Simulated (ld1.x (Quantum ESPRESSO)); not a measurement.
Building the PAW potential for uranium (U) (LDA (PZ), fully relativistic).

```json
{
 "Element": "uranium (U)",
 "Generator": "ld1.x (Quantum ESPRESSO) 7.5",
 "Type": "PAW",
 "Functional": "LDA (PZ)",
 "Relativity": "fully relativistic",
 "Frozen core": "[Xe] 4f14 5d10 6s2",
 "Valence charge": "12",
 "Reference configuration": "5f3 6p6 6d1 7s2 7p0",
 "Partial waves": "7s (bound): rcut 1.90, rcutus 2.65 bohr; 7s channel at 0.2 Ry: rcut 1.90, rcutus 2.65 bohr; 6p (bound): rcut 2.35, rcutus 3.25 bohr; 7p (bound, empty): rcut 2.35, rcutus 3.25 bohr; 6d (bound): rcut 2.15, rcutus 2.90 bohr; 6d channel at 0.55 Ry: rcut 2.15, rcutus 2.90 bohr; 5f (bound): rcut 0.30, rcutus 0.35 bohr; 5f channel at 1.2 Ry: rcut 0.30, rcutus 0.35 bohr",
 "Local potential": "all-electron potential smoothed inside 1.80 bohr (lloc = -1)",
 "Core correction": "Bessel-smoothed model core inside 0.30 bohr",
 "Augmentation charge": "BESSEL, radius 0.30 bohr"
}
```

Open shells are filled in proportion to 2j + 1 (rel_dist='average').

All-electron outer shells of the reference configuration (LDA (PZ), scalar-relativistic, ld1.x):

| shell | level (eV) | outermost node (bohr) | outermost maximum (bohr) |
| --- | --- | --- | --- |
| 5d | -99.00 | 0.43 | 0.80 |
| 6s | -48.09 | 0.78 | 1.35 |
| 6p | -23.37 | 0.89 | 1.61 |
| 7s | -4.40 | 1.75 | 3.46 |
| 5f | -3.48 | 0.44 | 1.07 |
| 6d | -2.47 | 1.07 | 2.41 |
| 7p | -1.22 | 2.22 | 4.97 |

(1) Is a potential produced?

Results:

(1) No. ld1.x (Quantum ESPRESSO) 7.5 stopped with "run_pseudo: Errors in PS-KS equation": the pseudo-atom solver did not find the valence states with the expected number of nodes, which is the usual sign of a ghost state. The 5f radius of 0.35 bohr lies inside the outermost node of the all-electron wave at 0.44 bohr. Before that it printed "Warning: n=4, l=3 expected 0 nodes, found 1".

Time and hardware: the run behind this lasted 2.2 s of wall time on one thread (processor not recorded).
